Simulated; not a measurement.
The numbers below are computed, except where a source is named.
Pu II, 93 electrons, occupied as [Rn] 5f6 7s1. Code: a radial shooting solver on a logarithmic mesh with Libxc functionals. Model: scalar-relativistic Kohn-Sham, PBE, spin-polarised, spherical densities, finite nucleus; open shells are filled with parallel spins first (spin-orbit coupling, left out, can overturn this in heavy ions); Fermi nuclear charge, rms radius 5.8948 fm. Some entries of the table are withheld. Estimate them.

orbital,occ.,eigenvalue (eV),r(max) (bohr)
1s up,1,-122180.0,0.007817
1s down,1,-122180.0,0.007817
2s up,1,-23039.77,0.04673
2s down,1,-23039.75,0.04673
2p up,3,-19010.87,0.04016
2p down,3,-19010.86,0.04016
3s up,1,-5861.211,0.1324
3s down,1,-5860.642,0.1324
3p up,3,-4747.998,0.1357
3p down,3,-4747.403,0.1357
3d up,5,-3810.292,0.1110
3d down,5,-3809.829,0.1110
4s up,1,-1515.165,0.2945
4s down,1,-1514.794,0.2945
4p up,3,-1151.577,0.3157
4p down,3,-1151.269,0.3157
4d up,5,-795.5141,0.3185
4d down,5,-795.1757,0.3186
4f up,7,-422.2359,0.2755
4f down,7,-421.6910,0.2756
5s up,1,-343.0217,0.6090
5s down,1,-341.1735,0.6082
5p up,3,-229.6946,0.6778
5p down,3,-227.2269,0.6764
5d up,5,-112.9844,0.7639
5d down,5,-109.8820,0.7612
6s up,1,(1),1.293
6s down,1,(2),1.297
6p up,3,-29.4655,1.556
6p down,3,-26.8222,1.570
7s up,1,-9.3490,3.271
5f up,6,(3),(4)
7s down,0,-7.8871,3.333
5f down,0,(5),(6)

Answer. 
(1) 6s up eigenvalue (eV): -56.1714
(2) 6s down eigenvalue (eV): -52.8638
(3) 5f up eigenvalue (eV): -9.1658
(4) 5f up r(max) (bohr): 0.9937
(5) 5f down eigenvalue (eV): -5.9514
(6) 5f down r(max) (bohr): 0.9912

The calculation behind this took 0.36 s of wall time on one thread (processor not recorded).
